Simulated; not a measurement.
Compare A (`OC(F)([SiH3])[SiH3]`) with its isomer B (`C[SiH](F)[SiH2]O`).

Gas-phase electronic energies from the program, PBE0-D4/def2-TZVP geometries. CBS: MP2 limit from def2 TZ/QZ plus the TZ coupled-cluster correction, frozen cores. DFT in def2-TZVPP. B3LYP here is the variant with VWN-RPA as its local correlation; programs differ in this. Each species was taken in one conformer, which may not be the lowest.

Question: Which is lower in electronic energy at CCSD(T)/CBS, and by how much? (Estimate.)

Answer: the program gave: B, by 405.3 kJ/mol.

Question: Give E(B) − E(A) in kJ/mol with HF/def2-TZVPP, LDA (SPW92), B3LYP-D4, B3LYP, CCSD/def2-TZVPP, r2SCAN-D4, ωB97M-V. (Best estimate.)

Answer: The calculation gave: HF/def2-TZVPP -412.9, LDA (SPW92) -368.2, B3LYP-D4 -390.6, B3LYP -394.5, CCSD/def2-TZVPP -402.7, r2SCAN-D4 -396.3, ωB97M-V -388.6. None reverses the order clearly.

Question: Does the order hold for the free energy at 298.15 K (harmonic terms from PBE0-D4)? (Best estimate.)

Answer: Computed: Yes: G(B) − G(A) = -391.8 kJ/mol, for one conformer each. Modes under 60 cm⁻¹, often nearly free rotors, make the harmonic entropy too high.

Largest T1 diagnostic: 0.013.

Leaving LDA and LC-ωPBE aside and taking each functional with its dispersion term where it has one, the values, not all of them listed here, spread over 36.5 kJ/mol, from B97M-V to revPBE-D4. LDA lies +11.0 kJ/mol from PBE without D4. The D4 term adds +3.9 kJ/mol with B3LYP and +1.8 kJ/mol with PBE0; it sums over pairs of atoms, weighted by their polarisabilities, and B3LYP, whose exchange is more repulsive, gets the larger term.

Wall-clock times of runs on species here (12 atoms): LC-wPBE/def2-TZVPP single point, 3.3 s; PBE-D4/def2-TZVPP single point (2 runs), 3.1 to 7 s each; r2SCAN-D4/def2-TZVPP single point (2 runs), 5.5 to 12 s each; B97M-V/def2-TZVPP single point (2 runs), 11 to 20 s each; PBE0-D4/def2-TZVP relaxation (2 runs), 43 to 82 s each; PBE0-D4/def2-TZVP vibrational analysis (2 runs), 3.1 to 11 min each. They ran on 4 threads of Arm Neoverse V1 (where recorded). Some hosts were shared, and the program was a development build.
